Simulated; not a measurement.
Coupled-cluster run, CH$_{6}$FGaOSi.

```yaml
crystal:
  periodic: [false, false, false]
  atoms:
    - {symbol: C, position_ang: [-1.092974, 0.045337, -0.969433]}
    - {symbol: Si, position_ang: [0.739549, 0.271289, -0.887814]}
    - {symbol: F, position_ang: [1.104474, 1.388089, 0.219087]}
    - {symbol: Ga, position_ang: [0.862272, -1.712625, 2.949714]}
    - {symbol: O, position_ang: [-0.123354, -0.348131, 2.272085]}
    - {symbol: H, position_ang: [-1.344265, -0.720366, -1.708869]}
    - {symbol: H, position_ang: [-1.466445, -0.270577, 0.006846]}
    - {symbol: H, position_ang: [-1.591788, 0.972880, -1.259239]}
    - {symbol: H, position_ang: [1.300761, 0.769983, -2.170007]}
    - {symbol: H, position_ang: [1.447364, -0.975345, -0.499569]}
    - {symbol: H, position_ang: [0.229704, 0.522566, 2.067896]}
basis:
  gaussian: {orbitals: def2-TZVPP}
correlation: {method: ccsd_t}
```

```sh
$ dft run in.yaml --threads 4 --pin off --events-out ev --progress --plain --max-ram 10444MiB
```

The program prints (abridged):

```
Functional definition: HF
1611 factors; integrals over basis functions are off by at most 9.6e-4 eV
mean field evaluation 1: about -66064.9863 eV, gradient 5.3e1 eV
mean field evaluation 2: about -66065.1702 eV, gradient 5.4e1 eV
mean field evaluation 4: about -66070.9105 eV, gradient 4.8e0 eV
mean field evaluation 8: about -66071.0040 eV, gradient 4.7e-1 eV
mean field evaluation 16: about -66071.0052 eV, gradient 1.3e-6 eV
mean field -66071.00520038 eV, -2428.0646565781 hartree, gradient 1.3e-6 eV, S^2 0.000000; 0 other end points of the search recorded, 0 dependent functions left out
17 core orbitals not correlated: weight in the atoms' cores, before any rotation towards them, 1.000 or more for the frozen orbitals, at most 0.000 for the correlated occupied ones
reference -66071.00520038 eV, -2428.0646565781 hartree; 20, 20 occupied and 230, 230 virtual orbitals, 1611 factors
second order -27.48221566 eV of doubles, -0.00000000 eV of singles
cycle   1  -27.40209207 eV  change    8.0e-2 eV  update   1.3e-1
cycle   2  -28.16201758 eV  change   -7.6e-1 eV  update   4.3e-2
cycle   3  -28.34477357 eV  change   -1.8e-1 eV  update   2.3e-2
cycle   4  -28.32441399 eV  change    2.0e-2 eV  update   5.4e-3
cycle   5  -28.31931120 eV  change    5.1e-3 eV  update   2.9e-3
cycle   6  -28.32091023 eV  change   -1.6e-3 eV  update   1.0e-3
cycle   7  -28.32059252 eV  change    3.2e-4 eV  update   4.7e-4
cycle   8  -28.32053053 eV  change    6.2e-5 eV  update   1.3e-4
cycle   9  -28.32060519 eV  change   -7.5e-5 eV  update   4.4e-5
cycle  10  -28.32061322 eV  change   -8.0e-6 eV  update   1.4e-5
perturbative correction -1.00113917 eV, -0.0367911861 hartree
Total energy: -66100.32695278 eV, -2429.1422111038 hartree
```

It took 6.7 min on 4 threads of an Intel Xeon on a shared host, with 6.8 GiB of host memory at the peak.

MP2 recovers 93.7 % of the CCSD(T) correlation energy and the triples give 3.4 %; T1 = 0.0137.
